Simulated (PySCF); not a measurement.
Isomers of C6H5F3O.

All values: PBE0/def2-SVPD (PySCF) at GFN2-xTB geometries, gas phase, one conformer each. Core orbitals are frozen in the response; Δα² is half the sum of the squared differences of the principal polarisabilities.

(1) Rank by HOMO energy, highest first.
A. `CC(=O)C#CCC(F)(F)F`
B. `CCC#CC(=O)C(F)(F)F`
C. `[CH2:1]=[CH:2][CH2:3][C:4](=[C:5]=[O:6])[C:7]([F:8])([F:9])[F:10]` with C1–C2–C3–C4 111°, C2–C3–C4–C5 109°

(2) Rank by polarisability anisotropy Δα, lowest first.
A. `[CH2:1]=[CH:2][CH2:3][C:4](=[C:5]=[O:6])[C:7]([F:8])([F:9])[F:10]` with C1–C2–C3–C4 111°, C2–C3–C4–C5 109°
B. `[CH:1]#[C:2][C@@H:3]([C:4]([CH3:5])=[O:6])[C:7]([F:8])([F:9])[F:10]` with C2–C3–C4–C5 67°
C. `CC(=O)C#CCC(F)(F)F`
D. `C(F)(F)(F)C(C#CCC)=O`

(3) Rank by mean static polarisability, lowest first.
A. `CCC#CC(=O)C(F)(F)F`
B. `[CH2:1]=[CH:2][CH2:3][C:4](=[C:5]=[O:6])[C:7]([F:8])([F:9])[F:10]` with C1–C2–C3–C4 111°, C2–C3–C4–C5 109°
C. `[CH:1]#[C:2][C@@H:3]([C:4]([CH3:5])=[O:6])[C:7]([F:8])([F:9])[F:10]` with C2–C3–C4–C5 67°

Answers

(1) C (-7.56 eV), A (-7.99 eV), B (-8.66 eV).

(2) B (2.82 Å³), A (6.56 Å³), C (7.14 Å³), D (8.03 Å³).

(3) C (10.83 Å³), B (11.42 Å³), A (11.79 Å³).

All values together:

| SMILES | μ (D) | HOMO (eV) | LUMO (eV) | α (Å³) | Δα (Å³) |
| --- | --- | --- | --- | --- | --- |
| CC(=O)C#CCC(F)(F)F | 1.51 | -7.99 | -1.85 | 11.54 | 7.14 |
| CCC#CC(=O)C(F)(F)F | 4.98 | -8.66 | -2.56 | 11.79 | 8.03 |
| C=CCC(=C=O)C(F)(F)F | 2.28 | -7.56 | -1.84 | 11.42 | 6.56 |
| C#C[C@@H](C(C)=O)C(F)(F)F | 2.24 | -7.91 | -1.35 | 10.83 | 2.82 |

Conformers: `[CH2:1]=[CH:2][CH2:3][C:4](=[C:5]=[O:6])[C:7]([F:8])([F:9])[F:10]` with C1–C2–C3–C4 111°, C2–C3–C4–C5 109°; `[CH:1]#[C:2][C@@H:3]([C:4]([CH3:5])=[O:6])[C:7]([F:8])([F:9])[F:10]` with C2–C3–C4–C5 67°.

Cost: 4 timed runs behind this (TDDFT PBE0/def2-SVPD; inputs of 15 atoms) needed 42 s to 1.7 min of wall time each, on one thread of various Arm Neoverse and Intel Xeon processors (where recorded). Some hosts were shared, so the times are rough.
